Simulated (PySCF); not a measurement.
H6AlAs (SMILES [AlH3].[AsH3]), singlet, geometry from GFN2-xTB (such geometries of metal compounds can be far from the true shape); PySCF with DF-B3LYP/6-31G*.

Input for PySCF:
```python
from pyscf import gto, scf, dft

mol = gto.M(
    atom='''
Al   -0.81156091   -0.50610796    1.53892567
H     0.44969866   -0.87952336    2.39388342
H    -1.48161360    0.89311958    1.77413553
H    -1.61954447   -1.66697626    0.85945575
As    0.29513900    0.23526029   -0.70297572
H     1.02193119   -1.03518177   -0.38601553
H     1.12849290    0.94267989    0.32064163
H     1.31174014    0.56169571   -1.76993562
''',
    basis='6-31g*',
    verbose=4,
    max_memory=1800,
)

mf = dft.RKS(mol)
mf.xc = 'b3lyp'
mf = mf.density_fit(auxbasis='def2-universal-jkfit')
mf.kernel()
```

What the program printed (banner, timings and long lists left out):

```
PySCF version 2.14.0

[INPUT] verbose = 4
[INPUT] num. atoms = 8
[INPUT] num. electrons = 52
[INPUT] charge = 0
[INPUT] spin (= nelec alpha-beta = 2S) = 0
[INPUT] symmetry False subgroup None
[INPUT] Mole.unit = angstrom
[INPUT] Symbol           X                Y                Z      unit          X                Y                Z       unit  Magmom
[INPUT]  1 Al    -0.811560910000  -0.506107960000   1.538925670000 AA   -1.533627853303  -0.956405433862   2.908148042363 Bohr   0.0
[INPUT]  2 H      0.449698660000  -0.879523360000   2.393883420000 AA    0.849807305984  -1.662058270557   4.523784037937 Bohr   0.0
[INPUT]  3 H     -1.481613600000   0.893119580000   1.774135530000 AA   -2.799843926431   1.687751402687   3.352630259560 Bohr   0.0
[INPUT]  4 H     -1.619544470000  -1.666976260000   0.859455750000 AA   -3.060495494854  -3.150128587552   1.624135983683 Bohr   0.0
[INPUT]  5 As     0.295139000000   0.235260290000  -0.702975720000 AA    0.557731878678   0.444577516086  -1.328431583019 Bohr   0.0
[INPUT]  6 H      1.021931190000  -1.035181770000  -0.386015530000 AA    1.931170067251  -1.956210034443  -0.729463631529 Bohr   0.0
[INPUT]  7 H      1.128492900000   0.942679890000   0.320641630000 AA    2.132542514516   1.781406815235   0.605924864834 Bohr   0.0
[INPUT]  8 H      1.311740140000   0.561695710000  -1.769935620000 AA    2.478829611199   1.061451057243  -3.344693579912 Bohr   0.0

nuclear repulsion = 161.051058471184
number of shells = 32
number of NR pGTOs = 170
number of NR cGTOs = 62
basis = 6-31g*
ecp = {}

******** <class 'pyscf.df.df_jk.DFRKS'> ********
method = DFRKS
initial guess = minao
damping factor = 0
level_shift factor = 0
DIIS = <class 'pyscf.scf.diis.CDIIS'>
diis_start_cycle = 1
diis_space = 8
diis_damp = 0
SCF conv_tol = 1e-09
SCF conv_tol_grad = None
SCF max_cycles = 50
direct_scf = False
XC library pyscf.dft.libxc version 7.1.2
    S. Lehtola, C. Steigemann, M. J. T. Oliveira, and M. A. L. Marques,  SoftwareX 7, 1–5 (2018)
XC functionals = b3lyp
    P. J. Stephens, F. J. Devlin, C. F. Chabalowski, and M. J. Frisch,  J. Phys. Chem. 98, 11623 (1994)
radial grids:
    Treutler-Ahlrichs [JCP 102, 346 (1995); DOI:10.1063/1.469408] (M4) radial grids

becke partition: Becke, JCP 88, 2547 (1988); DOI:10.1063/1.454033
pruning grids: <function nwchem_prune>
grids dens level: 3
symmetrized grids: False
atomic radii adjust function: <function treutler_atomic_radii_adjust>
small_rho_cutoff = 0
Set gradient conv threshold to 3.16228e-05
Initial guess from minao.
tot grids = 98456
******** <class 'pyscf.df.df.DF'> ********
auxbasis = def2-universal-jkfit
init E= -2480.69050907314
  HOMO = -0.307547810683421  LUMO = -0.0968091779751847  gap/eV = 5.73449
cycle= 1 E= -2481.58845235818  delta_E= -0.898  |g|= 0.234  |ddm|= 2.19
  HOMO = -0.263384766372737  LUMO = -0.0693835797518099  gap/eV = 5.27904
cycle= 2 E= -2481.59672720415  delta_E= -0.00827  |g|= 0.167  |ddm|= 0.338
  HOMO = -0.277416390193738  LUMO = -0.0670790346102033  gap/eV = 5.72357
cycle= 3 E= -2481.60009827772  delta_E= -0.00337  |g|= 0.0227  |ddm|= 0.128
  HOMO = -0.28024171674543  LUMO = -0.0669009156173397  gap/eV = 5.80530
cycle= 4 E= -2481.60018180611  delta_E= -8.35e-05  |g|= 0.00397  |ddm|= 0.0262
  HOMO = -0.280265743175163  LUMO = -0.0669777843085573  gap/eV = 5.80386
cycle= 5 E= -2481.60018662521  delta_E= -4.82e-06  |g|= 0.00129  |ddm|= 0.00733
  HOMO = -0.28019871771457  LUMO = -0.0670489217709491  gap/eV = 5.80010
cycle= 6 E= -2481.60018728764  delta_E= -6.62e-07  |g|= 0.000145  |ddm|= 0.00201
  HOMO = -0.280157879913157  LUMO = -0.0670047471263864  gap/eV = 5.80019
cycle= 7 E= -2481.60018729573  delta_E= -8.09e-09  |g|= 4.49e-05  |ddm|= 0.00031
  HOMO = -0.280161267992266  LUMO = -0.0670059105074063  gap/eV = 5.80025
cycle= 8 E= -2481.60018729648  delta_E= -7.49e-10  |g|= 8.25e-06  |ddm|= 7.56e-05
  HOMO = -0.280160158024453  LUMO = -0.0670064131049513  gap/eV = 5.80021
Extra cycle  E= -2481.60018729649  delta_E= -1.36e-11  |g|= 7.63e-06  |ddm|= 2.54e-05
converged SCF energy = -2481.60018729649
```
